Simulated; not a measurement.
## What each rung costs, and what it gives

Saddle point of CH₄Cl₃F₃Si₂, closed shell (CH₃F₃Si ([CH3][Si]([F])([F])[F]) + SiHCl₃ ([Cl][SiH]([Cl])[Cl]) → CH₃Cl₃Si ([CH3][Si]([Cl])([Cl])[Cl]) + SiHF₃ ([F][SiH]([F])[F]); bonds formed: Si1–C7, H2–Si6; bonds broken: Si1–H2, Si6–C7), PBE0-D4/def2-TZVP structure:

```
atom    x (Å)    y (Å)    z (Å)
 Si1  -0.7542   0.4351  -1.2770
  H2  -0.2828  -0.9754  -0.3730
 Cl3   0.3003  -0.3496  -2.8414
 Cl4  -2.6847  -0.1869  -1.0302
 Cl5  -1.0258   2.3936  -1.8988
 Si6   0.6134  -1.0101   1.0969
  C7   0.3143   0.9213   0.4371
  F8   1.4308  -0.5676   2.3928
  F9   1.6906  -1.9002   0.3551
 F10  -0.6023  -1.7789   1.7558
 H11  -0.6705   0.6119   0.7989
 H12   1.0619   0.5186  -0.2526
 H13   0.6092   1.8882   0.8364
```

Barriers are electronic and count from the start structure reached by relaxing down the imaginary mode.

Program: an electronic-structure code. Basis: as named in each row. Cores are frozen in the correlated methods. B3LYP uses VWN-RPA correlation. Extrapolation: Hartree–Fock as exp(−7.88 √X), correlation as X^−2.97.

Times are rough, for one single point on 2 threads of a shared host (AMD EPYC 7R13), with one NVIDIA H100 (or a share of it) where marked.

The estimate by CCSD(T) at an estimated basis limit (MP2 extrapolated from triple and quadruple zeta, plus CCSD(T) − MP2 in triple zeta) is 351.8 kJ/mol.

```json
{"method": "HF", "basis": "STO-3G", "time (s)": "under 1", "barrier (kJ/mol)": "656.4", "method less estimate": "304.6"}
{"method": "PBE-D4", "basis": "STO-3G", "time (s)": "2", "barrier (kJ/mol)": "417.9", "method less estimate": "66.1"}
{"method": "SPW92", "basis": "def2-SVP", "time (s)": "2", "barrier (kJ/mol)": "263.5", "method less estimate": "-88.4"}
{"method": "PBE-D4", "basis": "def2-SVP", "time (s)": "4", "barrier (kJ/mol)": "305.8", "method less estimate": "-46.1"}
{"method": "CCSD(T)", "basis": "def2-SVP", "time (s)": "4 (H100)", "barrier (kJ/mol)": "379.6", "method less estimate": "27.8"}
{"method": "B3LYP-D4", "basis": "6-31G", "time (s)": "4", "barrier (kJ/mol)": "419.1", "method less estimate": "67.3"}
{"method": "PBE0-D4", "basis": "def2-SVP", "time (s)": "6", "barrier (kJ/mol)": "329.3", "method less estimate": "-22.5"}
{"method": "MP2", "basis": "def2-QZVPP", "time (s)": "9 (H100)", "barrier (kJ/mol)": "341.9", "method less estimate": "-9.9"}
{"method": "B2PLYP", "basis": "def2-TZVPP", "time (s)": "10 (H100)", "barrier (kJ/mol)": "367.5", "method less estimate": "15.6"}
{"method": "BHLYP-D4", "basis": "def2-TZVPP", "time (s)": "10 (H100)", "barrier (kJ/mol)": "388.3", "method less estimate": "36.5"}
{"method": "B3LYP-D4", "basis": "def2-TZVPP", "time (s)": "11 (H100)", "barrier (kJ/mol)": "362.4", "method less estimate": "10.5"}
{"method": "PBE-D4", "basis": "def2-TZVPP", "time (s)": "12 (H100)", "barrier (kJ/mol)": "307.8", "method less estimate": "-44.1"}
{"method": "CAM-B3LYP-D4", "basis": "def2-TZVPP", "time (s)": "12 (H100)", "barrier (kJ/mol)": "369.5", "method less estimate": "17.6"}
{"method": "wB97X-V", "basis": "def2-TZVPP", "time (s)": "12 (H100)", "barrier (kJ/mol)": "354.7", "method less estimate": "2.8"}
{"method": "PBE-QIDH", "basis": "def2-TZVPP", "time (s)": "12 (H100)", "barrier (kJ/mol)": "342.9", "method less estimate": "-9.0"}
{"method": "RPA on PBE", "basis": "def2-TZVPP", "time (s)": "12 (H100)", "barrier (kJ/mol)": "355.5", "method less estimate": "3.6"}
{"method": "r2SCAN0-D4", "basis": "def2-TZVPP", "time (s)": "13 (H100)", "barrier (kJ/mol)": "342.8", "method less estimate": "-9.1"}
{"method": "PBE0-D4", "basis": "def2-TZVPP", "time (s)": "14 (H100)", "barrier (kJ/mol)": "328.5", "method less estimate": "-23.3"}
{"method": "BLYP-D4", "basis": "def2-TZVPP", "time (s)": "15 (H100)", "barrier (kJ/mol)": "348.3", "method less estimate": "-3.5"}
{"method": "r2SCAN-D4", "basis": "def2-TZVPP", "time (s)": "15 (H100)", "barrier (kJ/mol)": "329.9", "method less estimate": "-22.0"}
{"method": "B97M-V", "basis": "def2-TZVPP", "time (s)": "16 (H100)", "barrier (kJ/mol)": "337.8", "method less estimate": "-14.0"}
{"method": "wB97M-V", "basis": "def2-TZVPP", "time (s)": "16 (H100)", "barrier (kJ/mol)": "343.1", "method less estimate": "-8.7"}
{"method": "SPW92", "basis": "def2-TZVPP", "time (s)": "17 (H100)", "barrier (kJ/mol)": "267.9", "method less estimate": "-83.9"}
{"method": "CCSD(T)", "basis": "def2-TZVPP", "time (s)": "20 (H100)", "barrier (kJ/mol)": "354.9", "method less estimate": "3.0"}
{"method": "wB97M-V", "basis": "def2-SVP", "time (s)": "21", "barrier (kJ/mol)": "339.2", "method less estimate": "-12.6"}
```

All methods are single points on the PBE0-D4 structures.

The T1 diagnostic stays at or below 0.012.

Ligand swaps between two centres remove the fluorinated layer in thermal atomic layer etching, and scramble precursors in the gas phase.

Labels in which every atom is bracketed show which atoms are joined, not bond orders.
